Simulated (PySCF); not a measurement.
hexafluorobutadiene (C4F6), SMILES FC(F)=C(F)C(F)=C(F)F. Heavy atoms are numbered as in [F:1][C:2]([F:3])=[C:4]([F:5])[C:6]([F:7])=[C:8]([F:9])[F:10].

Geometry: ωB97X-D3(BJ)/def2-SVP. A frequency run showed that this geometry is not a minimum. The values are those of a single conformer.

These are PBE/def2-SVP (PySCF) values and carry that method's errors.

Atomic charges (e), one atom of each kind:

| atom | IAO | Löwdin | meta-Löwdin |
|---|---|---|---|
| F1 | -0.19 | 0.01 | -0.18 |
| C2 | 0.47 | 0.05 | 0.43 |
| C4 | 0.14 | -0.05 | 0.15 |
| F5 | -0.22 | -0.03 | -0.22 |

Computed Mayer and Wiberg (Löwdin basis) orders of the bonds:
| bond | Mayer | Wiberg |
|---|---|---|
| F1–C2 | 1.21 | 1.38 |
| C2–F3 | 1.19 | 1.38 |
| C2–C4 | 1.57 | 1.66 |
| C4–F5 | 1.14 | 1.28 |
| C4–C6 | 0.98 | 1.11 |
| C6–F7 | 1.14 | 1.28 |
| C6–C8 | 1.57 | 1.66 |
| C8–F9 | 1.21 | 1.38 |
| C8–F10 | 1.19 | 1.38 |
